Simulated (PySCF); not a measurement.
Identify the unknown among the candidates.

All candidates are C4H14BN.

- NMR, other nuclei: isotropic shieldings of nuclei other than C and H, by class: 127 (1 B), 170 (1 N) ppm [GIAO KT2/pcSseg-1]
- 1H NMR: chemical shifts (computed TMS as zero) by class: 2.74 (2 H), 2.06 (3 H), 1.26 (9 H) ppm [GIAO KT2/pcSseg-1]
- 13C NMR: chemical shifts (computed TMS as zero) by class: 53.9 (1 C), 29.5 (3 C) ppm [GIAO KT2/pcSseg-1]
- XPS: B1s 193.4, C1s 291.2 (×3), C1s 292.2, N1s 406.9 eV [ΔSCF SCAN, pcX-2 on the ionised atom, pcseg-1 elsewhere, spin-free X2C]
- Rotational structure: rotational constants A, B, C: 4.290, 2.478, 2.478 GHz [PBE0-D3(BJ)/def2-SVP]
- Polarisability: 77.9 au [wB97X-D/def2-SVPD]
- UV, strongest line: among the 10 lowest singlet transitions: S4 at 8.37 eV (148 nm, f = 0.068) [TDDFT wB97X-D/def2-SVPD]

Electronic properties: PySCF, gas phase, density fitting. Levels stand in brackets. Geometry: PBE0-D3(BJ)/def2-SVP; no solvent, vibrations or thermal averaging. NMR values are class means; diastereotopic atoms form classes of their own.

Task: Which candidate is it?
A. `CN->B(C)(C)C`
B. `[BH3-][N@H+](C)CCC`
C. `[H]B([H])([H])<-NC(C)(C)C`

Result: C. It is `[H]B([H])([H])<-NC(C)(C)C`. 4 carbons fall into 2 classes; from least to most shielded: carbon bonded to 3 C and N (53.9 ppm), carbon bonded to C and 3 H (29.5 ppm, 3 C, up to 9.1 ppm apart in this geometry). Hydrogen classes from least to most shielded: 2 H on a nitrogen bonded to B, C and 2 H (2.74 ppm), 3 H on a boron bonded to N and 3 H (2.06 ppm), 9 H on 3 like atoms (carbon bonded to C and 3 H) (1.26 ppm, a mean of values up to 1.9 ppm apart in this geometry). The other shieldings belong to: 127 ppm, boron bonded to N and 3 H; 170 ppm, nitrogen bonded to B, C and 2 H. The core levels belong to: B1s 193.4 eV, boron bonded to N and 3 H; C1s 291.2 eV, carbon bonded to C and 3 H; C1s 292.2 eV, carbon bonded to 3 C and N; N1s 406.9 eV, nitrogen bonded to B, C and 2 H. One atom of each topological class was ionised and stands for its class. By its constants the optimised geometry is a nearly prolate symmetric top.

The others, at the same levels:
- `[BH3-][N@H+](C)CCC` fails: its computed core binding energies are B1s 193.4, C1s 291.2, C1s 291.3, C1s 291.9, C1s 292.1, N1s 406.9 eV, rotational constant A is 6.727 GHz (against 4.290 GHz) and smallest rotational constant is 1.505 GHz (against 2.478 GHz).
- `CN->B(C)(C)C` fails: its computed 13C shifts are 27.8 (1 C), 8.4 (3 C) ppm, core binding energies are B1s 193.7, C1s 288.9 (×3), C1s 292.4, N1s 407.2 eV and 1H shifts are 2.39 (3 H), 1.96 (2 H), -0.32 (9 H) ppm.

Each candidate is one conformer, not necessarily the lowest. The conformers computed, where there is a choice (atom-mapped SMILES and torsion angles):
- `[BH3-:1][N@H+:2]([CH3:3])[CH2:4][CH2:5][CH3:6]`: B1–N2–C4–C5 -169°, N2–C4–C5–C6 175°

Cost: 8 timed runs behind this (inputs of 20 atoms) needed 45 s to 3.5 min of wall time each (median 80 s), on one thread of various AMD EPYC, Arm Neoverse and Intel Xeon processors. For example: KT2/pcSseg-1 NMR shielding (2 runs), 45 to 89 s each; PBE0-D3(BJ)/def2-SVP geometry optimisation (2 runs), 49 s to 3.5 min each; TDDFT wB97X-D/def2-SVPD, 2.3 min. Each time covers all that its run computed. The hosts were shared with other jobs.
